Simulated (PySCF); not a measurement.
Ranking problems on computed properties.

Species are written as SMILES; each is one conformer at its optimised geometry, gas phase, non-relativistic unless stated; the electronic structure was computed with PySCF and density fitting.

Dipoles, sizes and rotational constants follow the conformer. The torsions of the flexible species, by atom-mapped SMILES:
- `[CH2:1]=[CH:2][P@H:3](=[O:4])[CH2:5][PH2:6]`: C1–C2–P3–O4 5°, C2–P3–C5–P6 -175°, H–P6–C5–P3 -48°, H–P6–C5–P3 44°
- `[H]/[N:4]=[CH:3]\[CH2:2][CH3:1]`: C1–C2–C3–N4 131°
- `[CH3:1][C:2](=[O:3])[CH2:4][CH:5]([SiH3:6])[SiH3:7]`: C1–C2–C4–C5 156°, C2–C4–C5–Si6 45°
- `[CH2:1]=[CH:2][SiH2:3][SiH2:4][CH2:5][O:6][CH3:7]`: C1–C2–Si3–Si4 97°, C2–Si3–Si4–C5 -50°, Si3–Si4–C5–O6 -39°, Si4–C5–O6–C7 179°

Question: Rank by lowest singlet excitation, lowest first (TDDFT B3LYP/def2-SVPD at GFN2-xTB geometries).
A. `C=C[P@H](=O)CP`
B. `C[C@@H]1C[P@H]1=S`
C. `O=C1O[C@@H](F)C=C1Cl`
D. `[H]/N=C\CC`

Answer: C (4.66 eV), B (4.82 eV), D (5.16 eV), A (5.38 eV).

Question: By how much do the two ends of that ranking differ?

Answer: By 0.72 eV, between `C=C[P@H](=O)CP` and `O=C1O[C@@H](F)C=C1Cl`.

Question: Rank by dipole moment, highest first (B3LYP/def2-SVPD at GFN2-xTB geometries).
A. `C=C[P@H](=O)CP`
B. `C[C@@H]1C[P@H]1=S`
C. `[H]/N=C\CC`
D. `O=C1O[C@@H](F)C=C1Cl`

Answer: B (4.46 D), D (4.01 D), A (3.73 D), C (2.54 D).

Question: Give the two extremes of that set in atomic units.

Answer: `[H]/N=C\CC`: 1.00 au; `C[C@@H]1C[P@H]1=S`: 1.76 au.

Question: Rank by HOMO energy, highest first (B3LYP/def2-SVPD at GFN2-xTB geometries).
A. `C([P@H](C=C)=O)P`
B. `[C@@H]1(C=C(C(=O)O1)Cl)F`
C. `[H]/N=C\CC`
D. `C[C@@H]1C[P@H]1=S`

Answer: D (-6.18 eV), C (-7.08 eV), A (-7.21 eV), B (-8.43 eV).

Question: Give the two extremes of that set in hartree.

Answer: `O=C1O[C@@H](F)C=C1Cl`: -0.310 Eh; `C[C@@H]1C[P@H]1=S`: -0.227 Eh.

Question: Rank by electronic spatial extent ⟨r²⟩ about the centre of nuclear charge, highest first (B3LYP/def2-SVPD at GFN2-xTB geometries).
A. `C[C@@H]1C[P@H]1=S`
B. `C=C[P@H](=O)CP`
C. `[H]/N=C\CC`
D. `O=C1O[C@@H](F)C=C1Cl`

Answer: B (1098 bohr²), D (1077 bohr²), A (788 bohr²), C (347 bohr²).

Question: Rank by static isotropic polarisability, highest first (B3LYP/def2-SVPD at GFN2-xTB geometries).
A. `C=C[P@H](=O)CP`
B. `O=C1O[C@@H](F)C=C1Cl`
C. `C[C@@H]1C[P@H]1=S`
D. `N(/[H])=C/CC`

Answer: A (90.4 au), C (84.7 au), B (66.3 au), D (46.2 au).

Question: Rank by smallest rotational constant, highest first (GFN2-xTB).
A. `C[C@@H]1C[P@H]1=S`
B. `C(/C)=N/C`
C. `CC(=O)CC([SiH3])[SiH3]`
D. `[H]/N=C\CC`
E. `C(=C)[P@@H](CP)=O`
F. `C=C[SiH2][SiH2]COC`
G. `ClC1=C[C@H](F)OC1=O`

Answer: B (4.487 GHz), D (4.094 GHz), A (1.604 GHz), E (1.053 GHz), G (0.966 GHz), F (0.900 GHz), C (0.820 GHz).

Question: Give the two extremes of that set in cm⁻¹.

Answer: `CC(=O)CC([SiH3])[SiH3]`: 0.0274 cm⁻¹; `C/C=N\C`: 0.1497 cm⁻¹.

Timing: 7 timed runs behind this (inputs of 10 to 19 atoms) needed 8.4 s to 2.2 min of wall time each (median 33 s), on one thread of various Arm Neoverse and Intel Xeon processors (where recorded). Some hosts were shared with other jobs.
